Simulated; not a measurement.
Results of a calculation; reference values are marked as such.
Valence configurations of Pu III (all share [Rn]). Level of theory: Dirac Kohn-Sham, PBEsol, spin-unpolarised, spherical densities, point nucleus; open shells are shared between the two j in proportion to 2j + 1 (a radial shooting solver on a logarithmic mesh with Libxc functionals). Energies are relative to 5f6; eigenvalues in eV.

\begin{tabular}{lrrrrrr}
valence & E (eV) & e(5f5/2) & e(5f7/2) & e(6d3/2) & e(6d5/2) & e(7p1/2) \\ \hline
5f6 & 0.000 & -15.674 & -14.640 & - & - & - \\
5f5 7s1 & 2.180 & -20.670 & -19.544 & - & - & - \\
5f4 6d2 & 8.225 & -22.769 & -21.570 & -16.172 & -15.308 & - \\
5f5 7p1 & 7.367 & -21.990 & -20.859 & - & - & -12.790 \\
5f5 6d1 & 2.999 & -19.080 & -17.963 & -14.837 & -14.071 & - \\
5f4.5 6d1.5 & 5.316 & -20.894 & -19.737 & -15.506 & -14.692 & - \\
5f4 7s2 & 7.885 & -26.216 & -24.999 & - & - & - \\
5f3 6d1 7s2 & 16.779 & -30.298 & -28.999 & -19.935 & -18.872 & - \\
5f5 6d0.5 7s0.5 & 2.561 & -19.867 & -18.746 & -15.397 & -14.611 & - \\
\end{tabular}

NIST lists [Rn] 5f6 as the ground configuration; this level of theory agrees among the configurations tried. The energies are those of spherical spin-averaged densities, not of single terms.

Timing: 9 timed runs behind this took 0.28 to 0.31 s of wall time each (median 0.29 s), on one thread (processor not recorded).
